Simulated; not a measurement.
The same group exchange along the group O, S, Se.

Gas-phase electronic energies from the program, PBE0-D4/def2-TZVP geometries. CCSD(T)/CBS is the MP2 limit (def2-TZVPP, def2-QZVPP) plus CCSD(T) − MP2 in def2-TZVPP, frozen cores. This one scheme is used for every species. Functionals use def2-TZVPP. For Se outer-core shells are correlated without core-valence functions, which leaves a few kJ/mol of doubt a bond. Scalar relativity is left out up to krypton. Each species was taken in one conformer, which may not be the lowest.

| reaction | CCSD(T)/CBS(def2) (eV) |
| --- | --- |
| `COBCl` + BH₃ → `BOC` + `BCl` | -0.09 |
| `CSBCl` + BH₃ → `BSC` + `BCl` | ? |
| `C[Se]BCl` + BH₃ → `B[Se]C` + `BCl` | -0.23 |

(1) Fill in the missing values. (Best estimate.)

Largest T1 diagnostic: 0.014, for `BSC`.

Answers

(1) Computed: `CSBCl` + BH₃ → `BSC` + `BCl`: -0.23 eV.

Wall-clock times of runs on species here: PBE0-D4/def2-TZVP vibrational analysis (8 runs), 3.1 s to 3.3 min each. They ran on 2 to 4 threads of Arm Neoverse V1 (where recorded). Some shared hosts; development build.
